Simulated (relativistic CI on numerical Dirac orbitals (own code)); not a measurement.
Level scheme of Es⁷¹⁺

Method of calculation: Dirac-Coulomb-Breit CI, separate exchange-only KLI orbitals for each configuration, model QED (radiative potential, 1s self-energy scaled to tabulated hydrogen-like ionisation energies), unscaled Slater integrals (own radial code, finite nucleus).

CI space (outside the closed core [Ne]): 3s²3p⁶3d¹⁰, 3s²3p⁶3d⁹4s, 3s²3p⁶3d⁹4p, 3s²3p⁶3d⁹4d, 3s²3p⁵3d¹⁰4s, 3s²3p⁶3d⁹4f, 3s²3p⁶3d⁸4s², 3s²3p⁵3d¹⁰4p, 3s²3p⁶3d⁸4s4p, 3s²3p⁵3d¹⁰4d, 3s²3p⁶3d⁹5s, 3s²3p⁶3d⁸4s4d, 3s²3p⁶3d⁸4p², 3s²3p⁵3d¹⁰4f, 3s3p⁶3d¹⁰4s, 3s²3p⁵3d⁹4s², 3s²3p⁶3d⁹5p, 3s²3p⁶3d⁸4p4d, 3s²3p⁶3d⁹5d, 3s²3p⁵3d⁹4s4p, 3s²3p⁶3d⁹5f, 3s3p⁶3d¹⁰4p, 3s²3p⁶3d⁹5g, 3s²3p⁶3d⁸4d², 3s²3p⁵3d⁹4s4d, 3s²3p⁵3d⁹4p², 3s²3p⁴3d¹⁰4s², 3s3p⁶3d¹⁰4d, 3s3p⁶3d⁹4s², 3s²3p⁶3d⁹6s, 3s²3p⁵3d¹⁰5s, 3s²3p⁵3d⁹4p4d, 3s²3p⁶3d⁹6p, 3s3p⁶3d¹⁰4f, 3s²3p⁵3d¹⁰5p, 3s²3p⁶3d⁹6d. Levels of other configurations are missing.

| No. | Configuration | Term | J | E (Ry) | % | Next component (%) | jj configuration (%) |
| --- | --- | --- | --- | --- | --- | --- | --- |
| 1 | 3s²3p⁶3d¹⁰ | ¹S | 0 | 0.000 | 100 |  | closed (100) |
| 2 | 3s²3p⁶3d⁹4s | ³D | 3 | 231.690 | 100 |  | 3d5/2^5 4s (100) |
| 3 | 3s²3p⁶3d⁹4s | ¹D | 2 | 231.918 | 59 | 41 ³D | 3d5/2^5 4s (100) |
| 4 | 3s²3p⁶3d⁹4p | ³P° | 2 | 243.881 | 49 | 35 ³D° | 3d5/2^5 4p1/2 (100) |
| 5 | 3s²3p⁶3d⁹4p | ³F° | 3 | 243.977 | 45 | 33 ¹F° | 3d5/2^5 4p1/2 (100) |
| 6 | 3s²3p⁶3d⁹4s | ³D | 1 | 251.338 | 100 |  | 3d3/2^3 3d5/2^6 4s (100) |
| 7 | 3s²3p⁶3d⁹4s | ³D | 2 | 251.463 | 59 | 41 ¹D | 3d3/2^3 3d5/2^6 4s (100) |
| 8 | 3s²3p⁶3d⁹4p | ³F° | 2 | 263.481 | 75 | 19 ¹D° | 3d3/2^3 3d5/2^6 4p1/2 (100) |
| 9 | 3s²3p⁶3d⁹4p | ³D° | 1 | 263.920 | 50 | 32 ¹P° | 3d3/2^3 3d5/2^6 4p1/2 (100) |
| 10 | 3s²3p⁶3d⁹4p | ³F° | 4 | 279.827 | 100 |  | 3d5/2^5 4p3/2 (100) |
| 11 | 3s²3p⁶3d⁹4p | ¹D° | 2 | 279.996 | 47 | 40 ³P° | 3d5/2^5 4p3/2 (99) |
| 12 | 3s²3p⁶3d⁹4p | ¹P° | 1 | 280.120 | 60 | 31 ³P° | 3d5/2^5 4p3/2 (99) |
| 13 | 3s²3p⁶3d⁹4p | ³D° | 3 | 280.410 | 71 | 27 ¹F° | 3d5/2^5 4p3/2 (100) |
| 14 | 3s²3p⁵3d¹⁰4s | ³P° | 2 | 293.733 | 99 | 1 3s²3p⁶3d⁹4p ¹D° | 3p3/2^3 4s (99) |
| 15 | 3s²3p⁵3d¹⁰4s | ¹P° | 1 | 294.137 | 65 | 33 ³P° | 3p3/2^3 4s (98) |
| 16 | 3s²3p⁶3d⁹4d | ³P | 1 | 296.237 | 47 | 36 ³S | 3d5/2^5 4d3/2 (96) |
| 17 | 3s²3p⁶3d⁹4d | ³G | 4 | 296.879 | 51 | 40 ¹G | 3d5/2^5 4d3/2 (100) |
| 18 | 3s²3p⁶3d⁹4d | ³D | 2 | 297.004 | 50 | 27 ³P | 3d5/2^5 4d3/2 (98) |
| 19 | 3s²3p⁶3d⁹4d | ³F | 3 | 297.340 | 49 | 23 ¹F | 3d5/2^5 4d3/2 (100) |
| 20 | 3s²3p⁶3d⁹4p | ³P° | 0 | 299.164 | 100 |  | 3d3/2^3 3d5/2^6 4p3/2 (100) |
| 21 | 3s²3p⁶3d⁹4p | ³F° | 3 | 299.630 | 53 | 40 ¹F° | 3d3/2^3 3d5/2^6 4p3/2 (100) |
| 22 | 3s²3p⁶3d⁹4p | ³P° | 1 | 299.658 | 51 | 41 ³D° | 3d3/2^3 3d5/2^6 4p3/2 (99) |
| 23 | 3s²3p⁶3d⁹4p | ³D° | 2 | 299.983 | 53 | 20 ¹D° | 3d3/2^3 3d5/2^6 4p3/2 (99) |
| 24 | 3s²3p⁶3d⁹4d | ¹P | 1 | 303.694 | 56 | 25 ³S | 3d5/2^5 4d5/2 (99) |
| 25 | 3s²3p⁶3d⁹4d | ³G | 5 | 303.888 | 100 |  | 3d5/2^5 4d5/2 (100) |
| 26 | 3s²3p⁶3d⁹4d | ³D | 3 | 304.366 | 61 | 36 ¹F | 3d5/2^5 4d5/2 (100) |
| 27 | 3s²3p⁶3d⁹4d | ¹D | 2 | 304.516 | 48 | 44 ³P | 3d5/2^5 4d5/2 (100) |
| 28 | 3s²3p⁶3d⁹4d | ³F | 4 | 304.572 | 80 | 19 ¹G | 3d5/2^5 4d5/2 (100) |
| 29 | 3s²3p⁵3d¹⁰4p | ³D | 2 | 306.107 | 49 | 33 ¹D | 3p3/2^3 4p1/2 (98) |
| 30 | 3s²3p⁵3d¹⁰4p | ³P | 1 | 306.155 | 48 | 29 ³S | 3p3/2^3 4p1/2 (96) |
| 31 | 3s²3p⁶3d⁹4d | ³P | 0 | 307.328 | 68 | 32 ¹S | 3d5/2^5 4d5/2 (92) |
| 32 | 3s²3p⁶3d⁹4d | ³G | 3 | 316.446 | 82 | 16 ¹F | 3d3/2^3 3d5/2^6 4d3/2 (100) |
| 33 | 3s²3p⁶3d⁹4d | ³D | 1 | 316.461 | 54 | 37 ¹P | 3d3/2^3 3d5/2^6 4d3/2 (100) |
| 34 | 3s²3p⁶3d⁹4d | ³F | 2 | 317.145 | 66 | 29 ¹D | 3d3/2^3 3d5/2^6 4d3/2 (100) |
| 35 | 3s²3p⁶3d⁹4d | ¹S | 0 | 320.391 | 67 | 32 ³P | 3d3/2^3 3d5/2^6 4d3/2 (91) |
| 36 | 3s²3p⁶3d⁹4f | ³P° | 0 | 320.599 | 100 |  | 3d5/2^5 4f5/2 (100) |
| 37 | 3s²3p⁶3d⁹4f | ³P° | 1 | 321.022 | 66 | 33 ³D° | 3d5/2^5 4f5/2 (96) |
| 38 | 3s²3p⁶3d⁹4f | ³H° | 5 | 321.344 | 52 | 44 ¹H° | 3d5/2^5 4f5/2 (100) |
| 39 | 3s²3p⁶3d⁹4f | ³D° | 2 | 321.578 | 54 | 27 ³F° | 3d5/2^5 4f5/2 (99) |
| 40 | 3s²3p⁶3d⁹4f | ³F° | 3 | 321.907 | 54 | 18 ³G° | 3d5/2^5 4f5/2 (99) |
| 41 | 3s²3p⁶3d⁹4f | ³G° | 4 | 321.990 | 51 | 27 ¹G° | 3d5/2^5 4f5/2 (100) |
| 42 | 3s²3p⁶3d⁹4d | ³P | 1 | 323.412 | 51 | 29 ³S | 3d3/2^3 3d5/2^6 4d5/2 (100) |
| 43 | 3s²3p⁶3d⁹4f | ³H° | 6 | 323.415 | 100 |  | 3d5/2^5 4f7/2 (100) |
| 44 | 3s²3p⁶3d⁹4f | ¹D° | 2 | 323.601 | 54 | 29 ³P° | 3d5/2^5 4f7/2 (99) |
| 45 | 3s²3p⁶3d⁹4d | ³G | 4 | 323.710 | 49 | 40 ¹G | 3d3/2^3 3d5/2^6 4d5/2 (100) |

Energies count from the lowest computed level; ° marks odd parity. Filled j subshells are mostly left out of the jj labels.

The mean weight of the leading LS term, summed over parents, in these 45 levels is 65 %, and that of the leading jj configuration (from the same eigenvectors) 99 %, so jj coupling describes them better and the LS labels are nominal.

At this charge energies of transitions that change n are usually good to better than 1 %, and those within a shell (Δn = 0) to a few per cent.

LS names give the leading component of a level, which can be under half, so a name can repeat, a term be missing and a line seem to break the LS rules.

Time and hardware: the run behind this needed 3.1 s of wall time on one thread (processor not recorded).
